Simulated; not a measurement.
Values are calculated unless marked as measured or tabulated.
Dispersion coefficients C6 (hartree bohr^6) between ground-configuration atoms and ions, from the Casimir-Polder integral (3/pi) of alpha_A(iw) alpha_B(iw). Code: a radial shooting solver on a logarithmic mesh with Libxc functionals. Model: scalar-relativistic Kohn-Sham, LDA (Slater exchange, Perdew-Wang correlation), spin-polarised, spherical densities, finite nucleus; open shells are filled with parallel spins first (spin-orbit coupling, left out, can overturn this in heavy ions); Fermi nuclear charge, rms radius of each element as measured or else 0.836 A^(1/3) + 0.57 fm. Response by self-consistent Sternheimer equations with the Hartree and adiabatic LDA kernel, the relativistic mass of each level held fixed and spin-orbit coupling left out. For heavy and open-shell atoms this level of theory can miss by tens of per cent.

C6,Mo,Fr+,Lu+,Cl,Md+
Mo,742.2,,,,
Fr+,353.0,211.9,,,
Lu+,631.3,306.7,539.4,,
Cl,253.3,145.1,219.2,100.8,
Md+,512.7,262.2,439.3,184.4,363.4

Static polarisabilities (bohr^3): Mo ([Kr] 4d5 5s1) 71.31, Fr+ ([Rn]) 20.50, Lu+ ([Xe] 4f14 6s2) 55.40, Cl ([Ne] 3s2 3p5) 15.84, Md+ ([Rn] 5f13 7s1) 43.35. The combination rule 2 Ca Cb / ((alpha_b/alpha_a) Ca + (alpha_a/alpha_b) Cb) gives 145.2 for Fr+-Cl, against 145.1 from the integral.

Cost: 5 timed runs behind this took 0.67 to 6.1 s of wall time each (median 2.7 s), on one thread (processor not recorded).
